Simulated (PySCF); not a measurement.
# Ionisation energy of Sg¹⁰⁴⁺ by level of theory

Sg¹⁰⁴⁺ 1s2 (1S) → Sg¹⁰⁵⁺ 1s1 (2S), as a difference of total energies. All numbers are calculated (PySCF 2.14, scalar relativity by spin-free X2C-1e, in an even-tempered Gaussian basis (15 s from 450 bohr⁻², ratio 2.2; 7 p from 670 bohr⁻², ratio 2.4; 4 d from 2000 bohr⁻², ratio 2.4; 3 f from 3000 bohr⁻², ratio 2.4; 3 g from 4500 bohr⁻², ratio 2.4)). Correlated levels: nothing frozen; virtual orbitals above 40 to 60 times the deepest correlated orbital energy dropped. The calculations carry no spin-orbit coupling.

```json
{"method": "UHF", "ionisation energy (eV)": "183499.7"}
{"method": "MP2 (all electrons)", "ionisation energy (eV)": "183503.4"}
{"method": "SCS-MP2 (all electrons)", "ionisation energy (eV)": "183504.1"}
{"method": "CCSD (all electrons)", "ionisation energy (eV)": "183503.4"}
```

**Question.** How much does correlation contribute at MP2 (all electrons)?

**Answer.** 183503.4 − (183499.7) = 3.7 eV, measured against UHF.

For this ion Breit and QED terms and the two-electron picture change, all absent here, outweigh the differences among the correlated methods.

With two correlated electrons CCSD is exact in that space.

For comparison: 182833 ± 11 eV (theoretical estimate listed by NIST; NIST Atomic Spectra Database, ionization energies).
